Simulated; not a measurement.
Kinetic energies: the exact non-interacting value of the Kohn-Sham orbitals and orbital-free approximations, as 100 (|E| - |E exact|)/|E exact|, negative where the magnitude is too small. Species: Gd3+ [Xe] 4f7; Fr84+ [He] 2s1; Ne [Ne]; B4+ 1s1. Method: non-relativistic Kohn-Sham, LDA (Slater exchange, Perdew-Wang correlation), spin-polarised, spherical densities, point nucleus; computed with a radial shooting solver on a logarithmic mesh with Libxc functionals. Every spin shell is full or empty, so the densities are truly spherical. Functionals are evaluated on that one density, not self-consistently.

functional          Gd3+    Fr84+       Ne      B4+
exact (hartree)  10811.0  8418.36  127.737  12.2920
Thomas-Fermi       -4.99    -9.97    -8.58    -8.37
TF + vW           +33.28   +82.26   +61.44   +91.63
TF + vW/5          +2.66    +8.47    +5.42   +11.63
LC94               -0.01    +0.08    -0.22    +2.24
APBEK              +0.02    +0.03    -0.08    +2.09
revAPBEK           +0.18    +0.83    +0.39    +2.98
LKT               +17.35   +54.24   +36.33   +62.59
Ernzerhof          -0.50    +3.10    +0.09    +6.67

Cost: 4 timed runs behind this took 0.09 to 0.35 s of wall time each, on one thread (processor not recorded).
